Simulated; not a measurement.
Reaction (substitution at a C–Al bond): `C=[CH][AlH][Cl]` + `N[SiH3]` → `C=CN[SiH3]` + `[AlH2][Cl]`

Program: an electronic-structure code. Geometries: PBE0-D4/def2-TZVP. ΔE: electronic, gas phase. CBS: MP2 limit from def2 TZ/QZ plus the TZ coupled-cluster correction, frozen cores. This one scheme is used for every species. Functionals use def2-TZVPP. Each species was taken in one conformer, which may not be the lowest.

```
          species  CAM-B3LYP energy (Eh)
`C=[CH][AlH][Cl]`             -781.31353
        `N[SiH3]`             -347.28355
     `C=CN[SiH3]`             -424.65890
     `[AlH2][Cl]`             -703.92227
```

Task: Work out ΔE.

Result: ΔE = (-424.65890) + (-703.92227) − (-781.31353) − (-347.28355) = 0.01591 Eh = +10.0 kcal/mol. CCSD(T)/CBS gives +12.5 kcal/mol.

Largest T1 diagnostic among the species: 0.012.

From BLYP to BHLYP (50 % exact exchange), in def2-TZVPP and without D4, ΔE moves by +0.8 kcal/mol. At CCSD(T), def2-SVP lies −4.6 kcal/mol from the extrapolated value and def2-TZVPP −0.4 kcal/mol.

Wall-clock times of runs on species here: PBE0-D4/def2-TZVP vibrational analysis (4 runs), 2.9 s to 2.1 min each. They ran on 2 to 4 threads of various AMD EPYC and Arm Neoverse processors (where recorded), plus one NVIDIA H100 GPU for one of the runs. Some shared hosts and GPUs; development build.
